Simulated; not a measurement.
Charge is removed step by step from the 6d level of neutral seaborgium, starting from [Rn] 5f14 6d4 7s2. Method: scalar-relativistic Kohn-Sham, r2SCAN, spin-unpolarised, spherical densities, finite nucleus; meta-GGA in the generalised Kohn-Sham scheme; Fermi nuclear charge, rms radius 5.97 fm (estimated from 0.836 A^(1/3) + 0.57 fm); computed with a radial shooting solver on a logarithmic mesh with Libxc functionals. At the starting occupation the eigenvalue is -3.686 eV. Estimate the energy to remove one whole electron from this level, the eigenvalue at the end, and how far E(n) bends from a straight line.

Answer. Delta-SCF 7.648 eV; final eigenvalue -11.872 eV; the deviation from the straight line is -1.025 eV at 0.5 electron removed, the largest on the grid computed. Slater's transition state (half an electron removed) gives 7.581 eV. Integrating minus the eigenvalue over the occupation (Janak's theorem) gives 7.647 eV. In this scalar-relativistic scheme the density is built from large components alone, so the theorem holds only approximately. The mean slope of the eigenvalue, de/dn, is 8.19 eV per electron. Ionisation energy of Sg in the NIST Atomic Spectra Database: 7.8 eV (semi-empirical).

Beside tabulated values, note that spin-unpolarised runs miss the spin-polarisation part of the exchange energy of open shells, and scalar-relativistic runs lack spin-orbit coupling.

Cost: 5 timed runs behind this took 0.16 to 0.17 s of wall time each (median 0.16 s), on one thread of Arm Neoverse V2. The hosts were shared, so the times are rough.
